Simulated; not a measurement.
Consider the ligand exchange at a B–O bond: `CCCBO` + NH₃ → `CCCBN` + H₂O.

Program: an electronic-structure code. Geometries: PBE0-D4/def2-TZVP. ΔE: electronic, gas phase. CBS: MP2 limit from def2 TZ/QZ plus the TZ coupled-cluster correction, frozen cores. This one scheme is used for every species. Functionals use def2-TZVPP. B3LYP here is the variant with VWN-RPA as its local correlation; programs differ in this. Each species was taken in one conformer, which may not be the lowest.

`CCCBO`:

Z-matrix (Å, degrees):
```
C
C 1 1.520
H 1 1.093 2 110.9
H 1 1.093 2 110.9 3 -119.2
H 1 1.093 2 111.8 3 120.4
C 2 1.523 1 113.5 3 59.6
H 2 1.098 1 108.8 3 -62.8
H 2 1.098 1 108.8 3 -178.0
B 6 1.569 2 117.2 1 180.0
H 6 1.100 2 110.1 1 56.8
H 6 1.100 2 110.1 1 -56.8
O 9 1.354 6 123.2 2 -0.0
H 9 1.201 6 121.5 2 180.0
H 12 0.963 9 112.9 6 -0.0
```

NH₃:

Z-matrix (Å, degrees):
```
N
H 1 1.013
H 1 1.013 2 107.1
H 1 1.013 2 107.1 3 -114.5
```

`CCCBN`:

Cartesian coordinates in Å:
```
C -0.079 -0.531 -1.968
C -0.620 0.523 -1.016
C -0.677 0.054 0.442
B 0.719 -0.144 1.141
N 0.934 0.265 2.453
H -0.707 -1.427 -1.954
H -0.050 -0.162 -2.996
H 0.934 -0.837 -1.695
H -1.623 0.816 -1.344
H -0.006 1.428 -1.088
H -1.202 -0.913 0.471
H -1.302 0.741 1.027
H 1.647 -0.660 0.579
H 0.226 0.711 3.014
H 1.806 0.136 2.935
```

H₂O:

Z-matrix (Å, degrees):
```
O
H 1 0.960
H 1 0.960 2 105.1
```

Question: Is it downhill or uphill in electronic energy at CCSD(T)/CBS, and by how much? (Best estimate.)

Answer: The calculation gave: Uphill: ΔE = +2.1 kcal/mol.

Question: What do these levels give: PBE-D4, r2SCAN-D4, B3LYP-D4, ωB97M-V, PBE, r2SCAN, MP2/def2-TZVPP, CCSD/def2-TZVPP, CCSD(T)/def2-TZVPP, HF/def2-QZVPP, MP2/def2-QZVPP, HF/CBS(def2)? (Estimate.)

Answer: the program gave: PBE-D4 2.1, r2SCAN-D4 3.2, B3LYP-D4 2.5, ωB97M-V 2.7, PBE 2.5, r2SCAN 3.3, MP2/def2-TZVPP 2.2, CCSD/def2-TZVPP 2.7, CCSD(T)/def2-TZVPP 2.6, HF/def2-QZVPP 4.1, MP2/def2-QZVPP 1.9, HF/CBS(def2) 4.1 kcal/mol.

Largest T1 diagnostic among the species: 0.011.

In def2-TZVPP, CCSD(T) changes the Hartree–Fock value by −1.5 kcal/mol (the triples alone add −0.1 kcal/mol) and MP2 changes it by −1.9 kcal/mol.

Wall-clock times of runs on species here (3 to 15 atoms): B97M-V/def2-TZVPP single point (2 runs), 0.55 to 1.2 s each on 2 threads; PBE-D4/def2-TZVPP single point (4 runs), 0.25 to 2.8 s each on 2 to 4 threads; r2SCAN-D4/def2-TZVPP single point (4 runs), 0.45 to 5.5 s each on 2 to 4 threads; CCSD(T)/def2-QZVPP single point (2 runs), 1.4 to 10 s each on 2 threads; PBE0-D4/def2-TZVP relaxation (4 runs), 0.8 to 37 s each on 2 to 4 threads; CCSD(T)/def2-TZVPP single point (4 runs), 0.3 s to 10 min each on 2 to 4 threads. They ran on various AMD EPYC and Arm Neoverse processors (where recorded). Some hosts were shared, so the times are rough. The program was a development build.
